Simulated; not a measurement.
AlH$_{7}$OSi$_{3}$ (`O[SiH]1[SiH2][Al]1[SiH3]`). The species carries charge 0 and has multiplicity 1.

```xyz
12

O    -2.434   -1.670   -1.005
Si   -1.293   -0.522   -1.370
Si   -1.392    1.467   -0.199
Al    0.292   -0.024    0.412
Si    2.364   -0.262    1.709
H    -3.045   -1.898   -1.708
H    -1.072   -0.575   -2.850
H    -1.939    2.862   -0.262
H     0.105    1.564   -0.725
H     3.396   -1.041    0.970
H     2.084   -0.974    2.989
H     2.934    1.074    2.039
```

(1) List the harmonic frequencies (cm⁻¹, unscaled) at PBE0-D4/def2-TZVP. (An estimate is asked.)

(2) Is this a minimum?

(3) Give the ideal-gas thermochemistry at 298.15 K and 1 bar (rigid rotor, harmonic oscillator; point group C1, symmetry number 1).

Answers

(1) The calculation gave: 26, 70, 84, 146, 184, 202, 256, 329, 393, 406, 430, 455, 502, 535, 571, 609, 769, 840, 850, 930, 933, 936, 981, 1748, 2133, 2143, 2199, 2212, 2214, 3915.

(2) Yes, all 30 modes are real.

(3) Zero-point energy 167.5 kJ/mol; H(298) − E = 196.9 kJ/mol; entropy 422.3 J/(mol·K), of which translation 170.0, rotation 123.0, vibration 129.3; G(298) − E = 71.0 kJ/mol. Modes under 100 cm⁻¹ are hindered rotations or soft bends, so the harmonic entropy is rough.

Wall times of runs on this molecule (12 atoms): PBE0-D4/def2-TZVP relaxation, 3.6 min; PBE0-D4/def2-TZVP vibrational analysis, 6.2 min. They ran on 4 threads (processor not recorded). The program was a development build.
